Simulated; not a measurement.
Gas-phase electronic energies from the program, PBE0-D4/def2-TZVP geometries. CCSD(T)/CBS is the MP2 limit (def2-TZVPP, def2-QZVPP) plus CCSD(T) − MP2 in def2-TZVPP, frozen cores. This one scheme is used for every species. Functionals use def2-TZVPP. For Ge outer-core shells are correlated without core-valence functions, which leaves a few kJ/mol of doubt a bond. Scalar relativity is left out up to krypton. Each species was taken in one conformer, which may not be the lowest.

`[NH2][AlH][O]CF` + `[OH][GeH3]` → `[NH2][AlH][OH]` + `FC[O][GeH3]`  (redistribution)

```json
{"level": "BLYP-D4", "ΔE (kJ/mol)": "-0.1", "difference from CCSD(T)/CBS": "1.5"}
{"level": "r2SCAN-D4", "ΔE (kJ/mol)": "0.1", "difference from CCSD(T)/CBS": "1.7"}
{"level": "PBE0-D4", "ΔE (kJ/mol)": "0.8", "difference from CCSD(T)/CBS": "2.4"}
{"level": "r2SCANh-D4", "ΔE (kJ/mol)": "0.4", "difference from CCSD(T)/CBS": "2.0"}
{"level": "r2SCAN0-D4", "ΔE (kJ/mol)": "0.9", "difference from CCSD(T)/CBS": "2.5"}
{"level": "ωB97M-V", "ΔE (kJ/mol)": "-0.1", "difference from CCSD(T)/CBS": "1.5"}
{"level": "B2PLYP", "ΔE (kJ/mol)": "-0.3", "difference from CCSD(T)/CBS": "1.3"}
{"level": "CAM-B3LYP", "ΔE (kJ/mol)": "0.8", "difference from CCSD(T)/CBS": "2.4"}
{"level": "CCSD/def2-TZVPP", "ΔE (kJ/mol)": "-0.9", "difference from CCSD(T)/CBS": "0.7"}
{"level": "MP2/def2-QZVPP", "ΔE (kJ/mol)": "-2.5", "difference from CCSD(T)/CBS": "-0.9"}
{"level": "CCSD(T)/CBS", "ΔE (kJ/mol)": "-1.6", "difference from CCSD(T)/CBS": "0"}
```

Largest T1 diagnostic among the species: 0.012.

At CCSD(T), def2-SVP lies +4.7 kJ/mol from the extrapolated value and def2-TZVPP +0.0 kJ/mol. In def2-TZVPP, CCSD(T) changes the Hartree–Fock value by −4.7 kJ/mol (the triples alone add −0.7 kJ/mol) and MP2 changes it by −5.6 kJ/mol.

CCSD(T)/CBS has its own doubt, a few kJ/mol and more with outer-core shells, so smaller differences from it don't rank the levels.

Wall times of runs on species here (6 to 10 atoms): BLYP-D4/def2-TZVPP single point (4 runs), 0.35 to 1.3 s each; CCSD(T)/def2-SVP single point (4 runs), 0.45 to 4.3 s each; r2SCANh-D4/def2-TZVPP single point (4 runs), 0.7 to 3.6 s each; wB97M-V/def2-TZVPP single point (4 runs), 1.3 to 7.5 s each; PBE0-D4/def2-TZVP relaxation (4 runs), 2.2 to 24 s each; PBE0-D4/def2-TZVP vibrational analysis (4 runs), 11 to 74 s each. They ran on 2 to 4 threads of AMD EPYC 7B13 or Intel Xeon 6975P-C (where recorded). Some hosts were shared, so the times are rough. The program was a development build.
